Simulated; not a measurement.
Mt0.625+, configuration [Hg] 5f14 6p(1/2: 2, 3/2: 3.375) 6d7 7s2 (fractional occupations, a model configuration).

Method: Dirac Kohn-Sham, PBE, spin-unpolarised, spherical densities, point nucleus; open shells fill j = l - 1/2 first; computed with a radial shooting solver on a logarithmic mesh with Libxc functionals.

Energy parts (eV):
total: -1199117.93
kinetic: 1693713.96
electron-nucleus: -3304983.89
Hartree: 430301.33
exchange-correlation: -18149.34

Orbitals (lengths in bohr, moments of r in powers of bohr; r(90%) holds 90 % of the orbital's charge):
| orbital | occ. | eigenvalue (eV) | <r^4> | <1/r> | <r^2> | r(90%) | small-component weight |
|---|---|---|---|---|---|---|---|
| 1s1/2 | 2 | -178943.6 | 7.271e-08 | 178.2 | 0.0001531 | 0.0195 | 1.95e-01 |
| 2s1/2 | 2 | -35882.83 | 8.913e-06 | 47.15 | 0.002190 | 0.0681 | 4.76e-02 |
| 2p1/2 | 2 | -34724.43 | 4.789e-06 | 46.77 | 0.001438 | 0.0578 | 4.77e-02 |
| 2p3/2 | 4 | -25386.94 | 0.00001329 | 27.82 | 0.002592 | 0.0751 | 3.67e-02 |
| 3s1/2 | 2 | -9532.591 | 0.0003210 | 16.53 | 0.01444 | 0.166 | 1.66e-02 |
| 3p1/2 | 2 | -9019.129 | 0.0002637 | 16.35 | 0.01274 | 0.159 | 1.66e-02 |
| 3p3/2 | 4 | -6774.413 | 0.0005506 | 11.29 | 0.01874 | 0.190 | 1.33e-02 |
| 3d3/2 | 4 | -6043.793 | 0.0003333 | 11.20 | 0.01375 | 0.169 | 1.32e-02 |
| 3d5/2 | 6 | -5649.220 | 0.0004028 | 10.41 | 0.01528 | 0.177 | 1.25e-02 |
| 4s1/2 | 2 | -2678.999 | 0.006083 | 7.020 | 0.06519 | 0.344 | 6.42e-03 |
| 4p1/2 | 2 | -2439.460 | 0.005960 | 6.874 | 0.06379 | 0.343 | 6.30e-03 |
| 4p3/2 | 4 | -1807.162 | 0.01126 | 5.157 | 0.08825 | 0.402 | 5.04e-03 |
| 4d3/2 | 4 | -1454.942 | 0.01079 | 4.989 | 0.08423 | 0.399 | 4.81e-03 |
| 4d5/2 | 6 | -1350.467 | 0.01260 | 4.710 | 0.09126 | 0.415 | 4.55e-03 |
| 4f5/2 | 6 | -887.3989 | 0.01060 | 4.491 | 0.07907 | 0.399 | 4.19e-03 |
| 4f7/2 | 8 | -857.0302 | 0.01140 | 4.387 | 0.08219 | 0.406 | 4.08e-03 |
| 5s1/2 | 2 | -676.0065 | 0.09080 | 3.220 | 0.2556 | 0.673 | 2.38e-03 |
| 5p1/2 | 2 | -572.8157 | 0.1014 | 3.093 | 0.2680 | 0.693 | 2.26e-03 |
| 5p3/2 | 4 | -396.2639 | 0.1920 | 2.429 | 0.3689 | 0.812 | 1.75e-03 |
| 5d3/2 | 4 | -251.7732 | 0.2638 | 2.220 | 0.4232 | 0.882 | 1.51e-03 |
| 5d5/2 | 6 | -226.5443 | 0.3124 | 2.105 | 0.4602 | 0.920 | 1.41e-03 |
| 6s1/2 | 2 | -119.0851 | 1.736 | 1.400 | 1.109 | 1.41 | 6.68e-04 |
| 6p1/2 | 2 | -84.1517 | 2.455 | 1.276 | 1.302 | 1.54 | 5.70e-04 |
| 5f5/2 | 6 | -58.9789 | 0.8238 | 1.702 | 0.6889 | 1.17 | 9.69e-04 |
| 5f7/2 | 8 | -54.0598 | 0.9188 | 1.656 | 0.7248 | 1.20 | 9.28e-04 |
| 6p3/2 | 3.375 | -50.2594 | 5.694 | 0.9890 | 1.963 | 1.90 | 3.81e-04 |
| 7s1/2 | 2 | -13.3505 | 83.64 | 0.4994 | 7.397 | 3.73 | 9.79e-05 |
| 6d3/2 | 4 | -13.2608 | 26.03 | 0.7117 | 3.852 | 2.76 | 1.98e-04 |
| 6d5/2 | 3 | -10.8755 | 36.76 | 0.6564 | 4.522 | 3.01 | 1.69e-04 |

The highest occupied level is 6d5/2 at -10.875 eV. Summed over all electrons, <r^2> = 75.04 bohr^2, which gives a Langevin (diamagnetic) susceptibility term of -59.4 x 10^-6 cm^3/mol. The density falls to 0.001 e/bohr^3 at r = 4.33 bohr.

The run behind this took 0.3 s of wall time on one thread (processor not recorded).
